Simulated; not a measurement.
Reaction: BNH4 (SMILES BN) → BNH4+ (parent SMILES BN, doublet) + e-
Each species at its own B3LYP-D3(BJ)/def2-TZVP minimum.

Total energies in hartree. Open shells are spin-unrestricted; no spin-orbit coupling. Cores are frozen in correlated methods. No relativity. The spin of H4BN+ (parent SMILES BN, doublet) was assumed, and the state is the lowest solution found for it.

```tsv
species	HF/cc-pVTZ	CCSD(T)/cc-pVTZ	HF/cc-pVQZ	CCSD(T)/cc-pVQZ	CCSDT(Q)/cc-pVTZ
1: BNH4 (SMILES BN)	-81.52660	-81.88933	-81.53287	-81.91470	-81.89031
2: BNH4+ (parent SMILES BN, doublet)	-81.18729	-81.49947	-81.19293	-81.52176	-81.50077
```

Question: Work out the adiabatic ionisation energy (0 K, harmonic B3LYP-D3(BJ) zero-point energies) in eV: take Hartree-Fock from cc-pVQZ, extrapolate the CCSD(T) correlation energy as X^-3 (X = 3, 4), and add CCSDT(Q) - CCSD(T) in cc-pVTZ. The further terms named in the bracket sum to -0.00560 hartree. 1 hartree = 27.211 eV.

Answer: 
Species 1: correlation (64·(-0.38183) - 27·(-0.36273))/37 = -0.39577; step -0.00098; E1 = -81.53287 + (-0.39577) + (-0.00098) = -81.92962
Species 2: correlation (64·(-0.32883) - 27·(-0.31218))/37 = -0.34098; step -0.00130; E2 = -81.19293 + (-0.34098) + (-0.00130) = -81.53521
-1·E1 +1·E2 -0.00560 = 0.38881 hartree = 10.58 eV.
